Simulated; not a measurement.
Reactions of `[GeH3][C]#[C][GeH3]`.

Program: an electronic-structure code. Geometries: PBE0-D4/def2-TZVP. ΔE: electronic, gas phase. CBS: MP2 limit from def2 TZ/QZ plus the TZ coupled-cluster correction, frozen cores. DFT in def2-TZVPP. Elements past krypton have def2 core potentials. For Ge, In outer-core shells are correlated without core-valence functions, which leaves a few kJ/mol of doubt a bond. Scalar relativity is left out up to krypton. Each species was taken in one conformer, which may not be the lowest.

| reaction | CCSD/CBS(def2) (kJ/mol) | ωB97X-V (kJ/mol) | ωB97M-V (kJ/mol) | B2PLYP (kJ/mol) |
| --- | --- | --- | --- | --- |
| `[GeH3][C]#[C][GeH3]` + `BB` → `B[BH][GeH3]` + `C#[C][GeH3]` | 11 | 12 | 10 | 14 |
| `[GeH3][C]#[C][GeH3]` + `C[O][AlH2]` → `C[O][AlH][GeH3]` + `C#[C][GeH3]` | -14 | -11 | -13 | -10 |
| `[GeH3][C]#[C][GeH3]` + `[NH2][GeH3]` → `[GeH3][NH][GeH3]` + `C#[C][GeH3]` | 10 | 11 | 11 | 13 |
| `[GeH3][C]#[C][GeH3]` + `[Cl][InH][Cl]` → `[Cl][In]([Cl])[GeH3]` + `C#[C][GeH3]` | -50 | -43 | -47 | -48 |
| `[GeH3][C]#[C][GeH3]` + `CO[Si](C)(O)F` → `CO[Si](C)(F)[GeH3]` + `OC#[C][GeH3]` | 230 | 211 | 217 | 223 |
| `[GeH3][C]#[C][GeH3]` + `N=C=C[SiH3]` → `N=C=C[SiH2][GeH3]` + `C#[C][GeH3]` | 1 | 2 | 1 | 5 |
| `[GeH3][C]#[C][GeH3]` + `CN[SiH2]O` → `C[N]([GeH3])[SiH2]O` + `C#[C][GeH3]` | 10 | 10 | 10 | 15 |
| `[GeH3][C]#[C][GeH3]` + `BC(=C)O` → `BC(=C)[O][GeH3]` + `C#[C][GeH3]` | 1 | -2 | -1 | 0 |
| `[GeH3][C]#[C][GeH3]` + `C=C1CS1` → `[GeH3]/[CH]=C1\CS1` + `C#[C][GeH3]` | 22 | 23 | 22 | 25 |
| `[GeH3][C]#[C][GeH3]` + `BO[SiH2]F` → `B[O][GeH3]` + `F[SiH2]C#[C][GeH3]` | 60 | 55 | 56 | 55 |

Question: Give the CCSD(T)/CBS values in the same order. (Estimate.)

Answer: the program gave: 10, -14, 11, -49, 228, 1, 8, 1, 21, 59 kJ/mol.

Largest T1 diagnostic: 0.015, for `N=C=C[SiH3]`.

Wall-clock times of runs on species here (4 to 15 atoms): PBE0-D4/def2-TZVPP single point (24 runs), 0.75 to 15 s each on 2 to 4 threads, plus one NVIDIA H100 GPU for 3 of the runs; PBE0-D4/def2-TZVP vibrational analysis (19 runs), 17 s to 9 min each on 2 to 4 threads, plus one NVIDIA H100 GPU for one of the runs. They ran on various AMD EPYC, Arm Neoverse and Intel Xeon processors (where recorded). Some hosts and some GPUs were shared with other jobs. The program was a development build.
